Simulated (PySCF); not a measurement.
Compound: Ag(CO)(OMe), C₂H₃AgO₂ (singlet state).
SMILES: `C[O][Ag]<-[C-]#[O+]`

The closed-shell ground state was solved at several levels (PySCF, density fitting, gas phase). Isolated species at its PBE0-D3(BJ)/def2-SVP geometry, gas phase. Atoms past krypton carry effective core potentials; spin–orbit coupling is left out.

| level | basis functions | HOMO (eV) | LUMO (eV) | gap (eV) | dipole (D) |
| --- | --- | --- | --- | --- | --- |
| CAM-B3LYP/def2-SVPD | 144 | -7.66 | -1.37 | 6.29 | 4.46 |
| B3LYP/pcSseg-1 (def2-TZVP on Ag) | 123 | -6.06 | -2.57 | 3.49 | 3.64 |

Question: Estimate the row for PBE0/pcSseg-1 (def2-TZVP on Ag), a basis of 123 functions; the other rows only guide the guess.

Answer: HOMO -6.22 eV, LUMO -2.33 eV, gap 3.89 eV, dipole 3.87 D.

Question: Over all these levels, which gives the widest orbital gap and which the narrowest?

Answer: CAM-B3LYP/def2-SVPD (range-separated hybrid) has the widest, 6.29 eV, and B3LYP/pcSseg-1 (def2-TZVP on Ag) (global hybrid, 20 % exact exchange) the narrowest, 3.49 eV. Functional and basis both differ between the two, so the spread mixes both effects.

Question: How far do the dipole and the HOMO energy spread over the levels?

Answer: The dipole runs from 3.64 to 4.46 D (mean 3.99 D) and the HOMO from -7.66 to -6.06 eV.

Wall-clock times with 8 atoms in the input: B3LYP/pcSseg-1 Ag:def2-TZVP NMR shielding, 6.2 s; PBE0/pcSseg-1 Ag:def2-TZVP NMR shielding, 6.5 s; TDDFT CAM-B3LYP/def2-SVPD, 39 s. They ran on one thread (processor not recorded). The times give a sense of scale, and aren't a controlled comparison.
